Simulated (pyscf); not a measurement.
Elementary routes open to germylene (GeH₂) [singlet] + F–GeH₃ in the gas phase (singlet surface):
A. F–GeH₂–GeH₃ (Ge–H broken; Ge–Ge, Ge–H formed)
B. F–GeH₂–GeH₃ (F–Ge broken; Ge–Ge, F–Ge formed)

Optimised with ωB97X-D3(BJ)/def2-SVP in PySCF. MP2 and CC: frozen core, UHF for open shells. ΔMP2 is the change of the MP2 total energy from the triple- to the quadruple-zeta basis.

Rank the routes by free-energy barrier at 1200 K, lowest first, for CCSD(T)/def2-TZVPP + ΔMP2(QZVPP) energies (ideal gas, 1 atm, RRHO with modes under 100 cm⁻¹ raised to 100, one conformer, R ln 2 for chiral ones without a mode under 150 cm⁻¹).

A (36.7 kcal/mol), B (39.8 kcal/mol)

Route A is the fastest of these, ahead of the next by about 3 kcal/mol. Both routes give the same product (ΔG = -7.8 kcal/mol), so only the barriers tell them apart. At 298 K A is still the fastest. A: On the reactant side the descent ends in an adduct with a Ge–Ge contact, 9.2 kcal/mol under the separated species and 1.7 kcal/mol under the saddle at ωB97X-D3(BJ)/def2-TZVP. B: On the reactant side the descent ends in an adduct with a F–Ge contact, 11.6 kcal/mol under the separated species and 5.2 kcal/mol under the saddle at ωB97X-D3(BJ)/def2-TZVP. Only these routes are compared; each barrier is that of the saddle found, and lower ones may exist. The CCSD(T) − MP2 part came from the unnamed code, without density fitting, on the same reference. The frozen core leaves the outer d or s,p core shells of the metals and heavy elements correlated in the MP2 and CC values, and def2-TZVPP describes them poorly, which can shift differences by a few kcal/mol. Elements up to Kr have no core potential and no relativistic terms here.
